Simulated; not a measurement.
## Nudged elastic band run: C$_{2}$H$_{3}$BO

Input:

```yaml
crystal:
  periodic: [false, false, false]
  atoms:
    - { symbol: C, position_ang: [-1.096224, 0.588305, 0.432] }
    - { symbol: C, position_ang: [0.04139, 0.023332, 0.030758] }
    - { symbol: B, position_ang: [1.366551, -0.536076, -0.333794] }
    - { symbol: O, position_ang: [0.272412, -1.005819, -0.99834] }
    - { symbol: H, position_ang: [-2.067721, 0.315419, -0.008497] }
    - { symbol: H, position_ang: [-1.068414, 1.349658, 1.225176] }
    - { symbol: H, position_ang: [2.552015, -0.734808, -0.347303] }
basis:
  gaussian: { orbitals: def2-SVP }
hamiltonian:
  xc: pbe
  dispersion: d4
neb:
  order_check: false
  images: 7
  f_tol: 0.05
  max_iterations: 60
  final_atoms:
    - { symbol: C, position_ang: [-1.18793676, 0.47957743, 0.30526509] }
    - { symbol: C, position_ang: [-0.01048354, -0.03815451, -0.04093405] }
    - { symbol: B, position_ang: [1.24107823, -0.68443972, -0.50718168] }
    - { symbol: O, position_ang: [1.33819164, 0.25631279, 0.47516554] }
    - { symbol: H, position_ang: [-2.09990737, 0.12965253, -0.19945893] }
    - { symbol: H, position_ang: [-1.27497727, 1.25209236, 1.0852599] }
    - { symbol: H, position_ang: [1.99404407, -1.39502988, -1.11811588] }
  initial_path:
    images:
      - { positions_ang: [[-1.096224, 0.588305, 0.432], [0.04139, 0.023332, 0.030758], [1.366551, -0.536076, -0.333794], [0.272412, -1.005819, -0.99834], [-2.067721, 0.315419, -0.008497], [-1.068414, 1.349658, 1.225176], [2.552015, -0.734808, -0.347303]] }
      - { positions_ang: [[-1.09650995, 0.56702494, 0.43783988], [0.03711802, 0.01339891, 0.02852892], [1.35681106, -0.55840147, -0.32535142], [0.33601249, -0.80792307, -1.07324092], [-2.0466287, 0.21487892, 0.14917972], [-1.09012713, 1.40166323, 1.08347326], [2.5033332, -0.83063047, -0.30042944]] }
      - { positions_ang: [[-1.09679591, 0.54574489, 0.44367976], [0.03284605, 0.00346581, 0.02629984], [1.34707112, -0.58072694, -0.31690884], [0.39961299, -0.61002713, -1.14814184], [-2.0255364, 0.11433885, 0.30685643], [-1.11184026, 1.45366846, 0.94177052], [2.45465141, -0.92645293, -0.25355588]] }
      - { positions_ang: [[-1.09708186, 0.52446483, 0.44951965], [0.02857407, -0.00646728, 0.02407076], [1.33733118, -0.60305241, -0.30846625], [0.46321348, -0.4121312, -1.22304277], [-2.0044441, 0.01379877, 0.46453315], [-1.13355339, 1.50567369, 0.80006778], [2.40596961, -1.0222754, -0.20668231]] }
      - { positions_ang: [[-1.09736781, 0.50318477, 0.45535953], [0.02430209, -0.01640038, 0.02184168], [1.32759125, -0.62537789, -0.30002367], [0.52681397, -0.21423527, -1.29794369], [-1.9833518, -0.08674131, 0.62220986], [-1.15526651, 1.55767893, 0.65836504], [2.35728781, -1.11809786, -0.15980875]] }
      - { positions_ang: [[-1.12001005, 0.49728294, 0.41783592], [0.01560569, -0.02183891, 0.00614774], [1.30596299, -0.64014334, -0.35181317], [0.72965839, -0.09659825, -0.85466638], [-2.01249069, -0.03264285, 0.41679266], [-1.1851942, 1.48128228, 0.76508876], [2.26647688, -1.18733087, -0.39938553]] }
      - { positions_ang: [[-1.14265229, 0.4913811, 0.38031231], [0.00690928, -0.02727745, -0.00954619], [1.28433474, -0.6549088, -0.40360268], [0.93250281, 0.02103876, -0.41138907], [-2.04162958, 0.02145561, 0.21137547], [-1.21512189, 1.40488564, 0.87181247], [2.17566594, -1.25656387, -0.63896232]] }
      - { positions_ang: [[-1.16529452, 0.48547926, 0.3427887], [-0.00178713, -0.03271598, -0.02524012], [1.26270648, -0.66967426, -0.45539218], [1.13534722, 0.13867578, 0.03188824], [-2.07076847, 0.07555407, 0.00595827], [-1.24504958, 1.328489, 0.97853619], [2.084855, -1.32579688, -0.8785391]] }
      - { positions_ang: [[-1.18793676, 0.47957743, 0.30526509], [-0.01048354, -0.03815451, -0.04093405], [1.24107823, -0.68443972, -0.50718168], [1.33819164, 0.25631279, 0.47516554], [-2.09990737, 0.12965253, -0.19945893], [-1.27497727, 1.25209236, 1.0852599], [1.99404407, -1.39502988, -1.11811588]] }
```

Command:

```bash
$ dft run input.yaml --threads 1 --pin off --max-ram 2048MiB --backend cpu --events-out ev --progress --plain --runs-dir out
```

Output, in part (warnings, iteration lines):

```
NEB end point (image 0): max|allowed force component| = 7.181e-3 eV/Å (the criterion of neb.relax_end_points is 1.000e-2)
NEB end point (image 8): max|allowed force component| = 8.571e-3 eV/Å (the criterion of neb.relax_end_points is 1.000e-2)
NEB iter   1: max|band force component| = 1.904e2 eV/Å  barrier→ = 41.7495 eV  barrier← = 41.7495 eV  Δτ_max = 0.1922 Å  (345 SCF iters)
NEB iter   2: max|band force component| = 5.930e1 eV/Å  barrier→ = 15.8948 eV  barrier← = 15.8948 eV  Δτ_max = 0.1914 Å  (273 SCF iters)
NEB iter   3: max|band force component| = 3.395e1 eV/Å  barrier→ = 6.4072 eV  barrier← = 6.4072 eV  Δτ_max = 0.2000 Å  (243 SCF iters)
NEB iter   4: max|band force component| = 2.113e1 eV/Å  barrier→ = 3.4704 eV  barrier← = 3.4704 eV  Δτ_max = 0.2000 Å  (237 SCF iters)
NEB iter   5: max|band force component| = 7.459e0 eV/Å  barrier→ = 2.8630 eV  barrier← = 2.8630 eV  Δτ_max = 0.1958 Å  (229 SCF iters)
NEB iter   6: max|band force component| = 3.898e0 eV/Å  barrier→ = 2.7586 eV  barrier← = 2.7586 eV  Δτ_max = 0.2000 Å  (227 SCF iters)
NEB iter   7: max|band force component| = 8.735e0 eV/Å  barrier→ = 2.2529 eV  barrier← = 2.2529 eV  Δτ_max = 0.1002 Å  (232 SCF iters)
NEB iter   8: max|band force component| = 2.117e0 eV/Å  barrier→ = 2.2278 eV  barrier← = 2.2278 eV  Δτ_max = 0.2000 Å  (216 SCF iters)
NEB iter   9: max|band force component| = 1.162e0 eV/Å  barrier→ = 2.7492 eV  barrier← = 2.7492 eV  Δτ_max = 0.1321 Å  (223 SCF iters)
NEB iter  10: max|band force component| = 7.309e-1 eV/Å  barrier→ = 2.5634 eV  barrier← = 2.5634 eV  Δτ_max = 0.0259 Å  (214 SCF iters)
NEB iter  11: max|band force component| = 2.217e0 eV/Å  barrier→ = 2.5694 eV  barrier← = 2.5694 eV  CI = image 4  Δτ_max = 0.2000 Å  (215 SCF iters)
NEB iter  12: max|band force component| = 2.405e0 eV/Å  barrier→ = 2.4479 eV  barrier← = 2.4479 eV  CI = image 3  Δτ_max = 0.2000 Å  (215 SCF iters)
NEB iter  13: max|band force component| = 2.205e0 eV/Å  barrier→ = 2.4674 eV  barrier← = 2.4674 eV  CI = image 4  Δτ_max = 0.2000 Å  (224 SCF iters)
NEB iter  14: max|band force component| = 2.273e0 eV/Å  barrier→ = 2.4645 eV  barrier← = 2.4645 eV  CI = image 3  Δτ_max = 0.2000 Å  (221 SCF iters)
NEB iter  15: max|band force component| = 2.079e0 eV/Å  barrier→ = 2.5669 eV  barrier← = 2.5669 eV  CI = image 4  Δτ_max = 0.2000 Å  (221 SCF iters)
NEB iter  16: max|band force component| = 2.234e0 eV/Å  barrier→ = 2.3782 eV  barrier← = 2.3782 eV  CI = image 3  Δτ_max = 0.2000 Å  (222 SCF iters)
NEB iter  17: max|band force component| = 2.039e0 eV/Å  barrier→ = 2.7133 eV  barrier← = 2.7133 eV  CI = image 4  Δτ_max = 0.1960 Å  (221 SCF iters)
NEB iter  18: max|band force component| = 2.228e0 eV/Å  barrier→ = 2.2902 eV  barrier← = 2.2902 eV  CI = image 3  Δτ_max = 0.1968 Å  (222 SCF iters)
NEB iter  19: max|band force component| = 2.109e0 eV/Å  barrier→ = 2.7291 eV  barrier← = 2.7291 eV  CI = image 4  Δτ_max = 0.1957 Å  (219 SCF iters)
NEB iter  20: max|band force component| = 2.271e0 eV/Å  barrier→ = 2.2649 eV  barrier← = 2.2649 eV  CI = image 3  Δτ_max = 0.2000 Å  (222 SCF iters)
NEB iter  21: max|band force component| = 2.113e0 eV/Å  barrier→ = 2.6910 eV  barrier← = 2.6910 eV  CI = image 4  Δτ_max = 0.2000 Å  (220 SCF iters)
NEB iter  22: max|band force component| = 2.247e0 eV/Å  barrier→ = 2.2796 eV  barrier← = 2.2796 eV  CI = image 3  Δτ_max = 0.2000 Å  (223 SCF iters)
NEB iter  23: max|band force component| = 2.091e0 eV/Å  barrier→ = 2.6818 eV  barrier← = 2.6818 eV  CI = image 4  Δτ_max = 0.1994 Å  (220 SCF iters)
NEB iter  24: max|band force component| = 2.284e0 eV/Å  barrier→ = 2.3060 eV  barrier← = 2.3060 eV  CI = image 3  Δτ_max = 0.1974 Å  (222 SCF iters)
NEB iter  25: max|band force component| = 2.108e0 eV/Å  barrier→ = 2.6892 eV  barrier← = 2.6892 eV  CI = image 4  Δτ_max = 0.1993 Å  (222 SCF iters)
NEB iter  26: max|band force component| = 2.301e0 eV/Å  barrier→ = 2.2984 eV  barrier← = 2.2984 eV  CI = image 3  Δτ_max = 0.1994 Å  (218 SCF iters)
NEB iter  27: max|band force component| = 2.128e0 eV/Å  barrier→ = 2.6165 eV  barrier← = 2.6165 eV  CI = image 4  Δτ_max = 0.1982 Å  (221 SCF iters)
NEB iter  28: max|band force component| = 2.255e0 eV/Å  barrier→ = 2.2352 eV  barrier← = 2.2352 eV  CI = image 3  Δτ_max = 0.2000 Å  (228 SCF iters)
NEB iter  29: max|band force component| = 2.125e0 eV/Å  barrier→ = 2.5687 eV  barrier← = 2.5687 eV  CI = image 4  Δτ_max = 0.1988 Å  (222 SCF iters)
NEB iter  30: max|band force component| = 2.299e0 eV/Å  barrier→ = 2.2576 eV  barrier← = 2.2576 eV  CI = image 3  Δτ_max = 0.1976 Å  (227 SCF iters)
NEB iter  31: max|band force component| = 2.106e0 eV/Å  barrier→ = 2.5303 eV  barrier← = 2.5303 eV  CI = image 4  Δτ_max = 0.2000 Å  (219 SCF iters)
NEB iter  32: max|band force component| = 2.250e0 eV/Å  barrier→ = 2.1806 eV  barrier← = 2.1806 eV  CI = image 3  Δτ_max = 0.2000 Å  (222 SCF iters)
NEB iter  33: max|band force component| = 2.130e0 eV/Å  barrier→ = 2.5592 eV  barrier← = 2.5592 eV  CI = image 4  Δτ_max = 0.1973 Å  (218 SCF iters)
NEB iter  34: max|band force component| = 2.276e0 eV/Å  barrier→ = 2.2343 eV  barrier← = 2.2343 eV  CI = image 3  Δτ_max = 0.2000 Å  (218 SCF iters)
NEB iter  35: max|band force component| = 2.105e0 eV/Å  barrier→ = 2.5176 eV  barrier← = 2.5176 eV  CI = image 4  Δτ_max = 0.1962 Å  (219 SCF iters)
NEB iter  36: max|band force component| = 2.200e0 eV/Å  barrier→ = 2.2406 eV  barrier← = 2.2406 eV  CI = image 3  Δτ_max = 0.1969 Å  (221 SCF iters)
NEB iter  37: max|band force component| = 2.177e0 eV/Å  barrier→ = 2.5110 eV  barrier← = 2.5110 eV  CI = image 4  Δτ_max = 0.1966 Å  (219 SCF iters)
NEB iter  38: max|band force component| = 2.198e0 eV/Å  barrier→ = 2.1872 eV  barrier← = 2.1872 eV  CI = image 3  Δτ_max = 0.1992 Å  (221 SCF iters)
NEB iter  39: max|band force component| = 2.161e0 eV/Å  barrier→ = 2.4723 eV  barrier← = 2.4723 eV  CI = image 4  Δτ_max = 0.1990 Å  (221 SCF iters)
NEB iter  40: max|band force component| = 2.178e0 eV/Å  barrier→ = 2.0737 eV  barrier← = 2.0737 eV  CI = image 3  Δτ_max = 0.2000 Å  (220 SCF iters)
NEB iter  41: max|band force component| = 2.205e0 eV/Å  barrier→ = 2.4889 eV  barrier← = 2.4889 eV  CI = image 4  Δτ_max = 0.1974 Å  (222 SCF iters)
NEB iter  42: max|band force component| = 2.121e0 eV/Å  barrier→ = 2.1537 eV  barrier← = 2.1537 eV  CI = image 3  Δτ_max = 0.1973 Å  (220 SCF iters)
NEB iter  43: max|band force component| = 2.186e0 eV/Å  barrier→ = 2.4596 eV  barrier← = 2.4596 eV  CI = image 4  Δτ_max = 0.1971 Å  (221 SCF iters)
NEB iter  44: max|band force component| = 2.104e0 eV/Å  barrier→ = 1.9031 eV  barrier← = 1.9031 eV  CI = image 3  Δτ_max = 0.1978 Å  (227 SCF iters)
NEB iter  45: max|band force component| = 2.284e0 eV/Å  barrier→ = 2.5687 eV  barrier← = 2.5687 eV  CI = image 4  Δτ_max = 0.1969 Å  (219 SCF iters)
NEB iter  46: max|band force component| = 2.266e0 eV/Å  barrier→ = 1.9907 eV  barrier← = 1.9907 eV  CI = image 4  Δτ_max = 0.1985 Å  (217 SCF iters)
NEB iter  47: max|band force component| = 2.102e0 eV/Å  barrier→ = 2.6284 eV  barrier← = 2.6284 eV  CI = image 3  Δτ_max = 0.1951 Å  (219 SCF iters)
NEB iter  48: max|band force component| = 2.320e0 eV/Å  barrier→ = 2.0796 eV  barrier← = 2.0796 eV  CI = image 3  Δτ_max = 0.1976 Å  (221 SCF iters)
NEB iter  49: max|band force component| = 2.085e0 eV/Å  barrier→ = 2.7600 eV  barrier← = 2.7601 eV  CI = image 4  Δτ_max = 0.1972 Å  (221 SCF iters)
NEB iter  50: max|band force component| = 2.226e0 eV/Å  barrier→ = 2.1199 eV  barrier← = 2.1199 eV  CI = image 3  Δτ_max = 0.1980 Å  (223 SCF iters)
NEB iter  51: max|band force component| = 2.154e0 eV/Å  barrier→ = 2.6134 eV  barrier← = 2.6134 eV  CI = image 4  Δτ_max = 0.1968 Å  (221 SCF iters)
NEB iter  52: max|band force component| = 2.164e0 eV/Å  barrier→ = 2.1248 eV  barrier← = 2.1248 eV  CI = image 3  Δτ_max = 0.1970 Å  (221 SCF iters)
NEB iter  53: max|band force component| = 2.138e0 eV/Å  barrier→ = 2.6075 eV  barrier← = 2.6075 eV  CI = image 4  Δτ_max = 0.1967 Å  (221 SCF iters)
NEB iter  54: max|band force component| = 2.175e0 eV/Å  barrier→ = 2.1237 eV  barrier← = 2.1237 eV  CI = image 3  Δτ_max = 0.1987 Å  (221 SCF iters)
NEB iter  55: max|band force component| = 2.153e0 eV/Å  barrier→ = 2.6825 eV  barrier← = 2.6825 eV  CI = image 4  Δτ_max = 0.1970 Å  (222 SCF iters)
NEB iter  56: max|band force component| = 2.198e0 eV/Å  barrier→ = 2.0835 eV  barrier← = 2.0835 eV  CI = image 3  Δτ_max = 0.1983 Å  (221 SCF iters)
NEB iter  57: max|band force component| = 2.184e0 eV/Å  barrier→ = 2.7020 eV  barrier← = 2.7020 eV  CI = image 4  Δτ_max = 0.1969 Å  (220 SCF iters)
NEB iter  58: max|band force component| = 2.166e0 eV/Å  barrier→ = 2.0508 eV  barrier← = 2.0508 eV  CI = image 3  Δτ_max = 0.2000 Å  (219 SCF iters)
NEB iter  59: max|band force component| = 2.173e0 eV/Å  barrier→ = 2.7113 eV  barrier← = 2.7113 eV  CI = image 4  Δτ_max = 0.1965 Å  (223 SCF iters)
NEB iter  60: max|band force component| = 2.182e0 eV/Å  barrier→ = 2.0763 eV  barrier← = 2.0763 eV  CI = image 3  Δτ_max = 0.1988 Å  (222 SCF iters)
Error: NEB band did not converge after 60 iterations: max|band force component| = 2.18e0 eV/Å (threshold 5.0e-2); raise `neb.max_iterations` in a new run, which can start from the last band evaluated (`neb.initial_path`, with `crystal.atoms` and `neb.final_atoms` set to its first and last images), …
```

The run ended unconverged. The band didn't meet its force threshold, so its energies are provisional: the largest band force was still 2.18 eV/Å, and over the last iterations the top moved between 2.05 and 2.71 eV.

Final band (atoms are numbered from 1 in the order of the input):

```json
{"image": "0", "path coordinate (Å)": "0.00", "energy (kJ/mol)": "0.0", "dihedral H5–C1–C2–O4 (°)": "0"}
{"image": "1", "path coordinate (Å)": "0.44", "energy (kJ/mol)": "14.2", "dihedral H5–C1–C2–O4 (°)": "7"}
{"image": "2", "path coordinate (Å)": "0.88", "energy (kJ/mol)": "74.3", "dihedral H5–C1–C2–O4 (°)": "27"}
{"image": "3", "path coordinate (Å)": "1.32", "energy (kJ/mol)": "200.3", "dihedral H5–C1–C2–O4 (°)": "58"}
{"image": "4", "path coordinate (Å)": "1.87", "energy (kJ/mol)": "194.5", "dihedral H5–C1–C2–O4 (°)": "106"}
{"image": "5", "path coordinate (Å)": "2.17", "energy (kJ/mol)": "96.5", "dihedral H5–C1–C2–O4 (°)": "131"}
{"image": "6", "path coordinate (Å)": "2.47", "energy (kJ/mol)": "35.4", "dihedral H5–C1–C2–O4 (°)": "154"}
{"image": "7", "path coordinate (Å)": "2.76", "energy (kJ/mol)": "6.6", "dihedral H5–C1–C2–O4 (°)": "174"}
{"image": "8", "path coordinate (Å)": "3.06", "energy (kJ/mol)": "0.0", "dihedral H5–C1–C2–O4 (°)": "180"}
```

Time of the run: 9.9 min on 1 thread of Arm Neoverse V1, with other jobs on the host, peak memory 0.23 GiB.
